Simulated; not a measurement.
Md II, configuration [Rn] 5f13 6d1 (not the ground configuration).

Method: Dirac Kohn-Sham, PBE, spin-unpolarised, spherical densities, point nucleus; open shells fill j = l - 1/2 first; computed with a radial shooting solver on a logarithmic mesh with Libxc functionals.

Energy parts (Ry):
| part | energy |
|---|---|
| total | -71715.3990 |
| kinetic | 93771.3342 |
| electron-nucleus | -190676.4547 |
| Hartree | 26335.1665 |
| exchange-correlation | -1145.4450 |

Orbitals (lengths in bohr, moments of r in powers of bohr; r(90%) holds 90 % of the orbital's charge):
orbital,occ.,eigenvalue (Ry),<r^2>,r(90%),<r^4>,small-component weight
1s1/2,2,-10749.02,0.0001977,0.0221,1.161e-07,1.60e-01
2s1/2,2,-2082.591,0.002867,0.0775,0.00001496,3.84e-02
2p1/2,2,-2012.498,0.001932,0.0665,8.313e-06,3.86e-02
2p3/2,4,-1558.997,0.003089,0.0819,0.00001881,3.11e-02
3s1/2,2,-540.8575,0.01867,0.188,0.0005327,1.34e-02
3p1/2,2,-509.2977,0.01662,0.181,0.0004446,1.33e-02
3p3/2,4,-402.2458,0.02264,0.209,0.0008033,1.11e-02
3d3/2,4,-354.7892,0.01678,0.186,0.0004958,1.10e-02
3d5/2,6,-334.4344,0.01835,0.194,0.0005825,1.05e-02
4s1/2,2,-145.1145,0.08501,0.393,0.01034,5.02e-03
4p1/2,2,-130.5729,0.08389,0.393,0.01030,4.91e-03
4p3/2,4,-101.3809,0.1094,0.448,0.01736,4.07e-03
4d3/2,4,-79.06747,0.1062,0.449,0.01726,3.85e-03
4d5/2,6,-73.92848,0.1139,0.464,0.01977,3.66e-03
4f5/2,6,-44.52446,0.1025,0.456,0.01816,3.31e-03
4f7/2,8,-43.08847,0.1060,0.463,0.01936,3.23e-03
5s1/2,2,-33.69681,0.3458,0.784,0.1670,1.76e-03
5p1/2,2,-27.69029,0.3684,0.813,0.1926,1.65e-03
5p3/2,4,-20.07003,0.4814,0.930,0.3299,1.32e-03
5d3/2,4,-11.44352,0.5796,1.04,0.5044,1.10e-03
5d5/2,6,-10.32388,0.6260,1.08,0.5906,1.03e-03
6s1/2,2,-4.95608,1.697,1.76,4.187,4.20e-04
6p1/2,2,-3.18216,2.140,2.00,6.957,3.32e-04
6p3/2,4,-2.04453,3.181,2.45,15.81,2.20e-04
5f5/2,6,-0.89963,1.426,1.73,4.895,5.50e-04
5f7/2,7,-0.74267,1.578,1.82,6.415,5.17e-04
6d3/2,1,-0.43452,11.23,4.92,251.5,6.24e-05
6d5/2,0,-0.39380,13.26,5.35,346.8,5.12e-05

The highest occupied level is 6d3/2 at -5.912 eV. The density falls to 0.001 e/bohr^3 at r = 4.09 bohr. Summed over all electrons, <r^2> = 64.36 bohr^2, which gives a Langevin (diamagnetic) susceptibility term of -51 x 10^-6 cm^3/mol.

Run on one thread of a shared host, so times are rough (Arm Neoverse V2): 0.23 s of CPU time, 0.23 s wall, 16 iterations on 2648 mesh points.
